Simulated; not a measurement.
Reaction (β-hydride elimination): `CBOCC` → `BC` + acetaldehyde

Isolated molecules relaxed with PBE0-D4/def2-TZVP; ΔE leaves out vibrations. CCSD(T)/CBS is the MP2 limit (def2-TZVPP, def2-QZVPP) plus CCSD(T) − MP2 in def2-TZVPP, frozen cores. This one scheme is used for every species. Functionals use def2-TZVPP. Each species was taken in one conformer, which may not be the lowest.

```tsv
species	r2SCAN0 energy (Eh)
`CBOCC`	-219.78836
`BC`	-65.91010
`CC=O`	-153.78419
```

Task: Work out ΔE.

Result: ΔE = (-65.91010) + (-153.78419) − (-219.78836) = 0.09407 Eh = +59.0 kcal/mol. CCSD(T)/CBS gives +57.4 kcal/mol.

Largest T1 diagnostic among the species: 0.014.

The D4 term adds +2.8 kcal/mol with B3LYP and +1.6 kcal/mol with PBE0; it sums over pairs of atoms, weighted by their polarisabilities, and B3LYP, whose exchange is more repulsive, gets the larger term. From PBE to PBE0 (25 % exact exchange), in def2-TZVPP and without D4, ΔE moves by +2.8 kcal/mol. Leaving LDA and LC-ωPBE aside and taking each functional with its dispersion term where it has one, the values, not all of them listed here, spread over 7.6 kcal/mol, from BLYP-D4 to r2SCAN0-D4. LDA lies +13.5 kcal/mol from PBE without D4.

B3LYP here is the variant with VWN-RPA as its local correlation; programs differ in this.

Wall times of runs on species here (7 to 14 atoms): LC-wPBE/def2-TZVPP single point (2 runs), 0.8 to 1.5 s each on 2 to 4 threads; MP2/def2-QZVPP single point, 46 s on 4 threads. The processor was Arm Neoverse V1 (where recorded). Some hosts were shared, so the times are rough. The program was a development build.
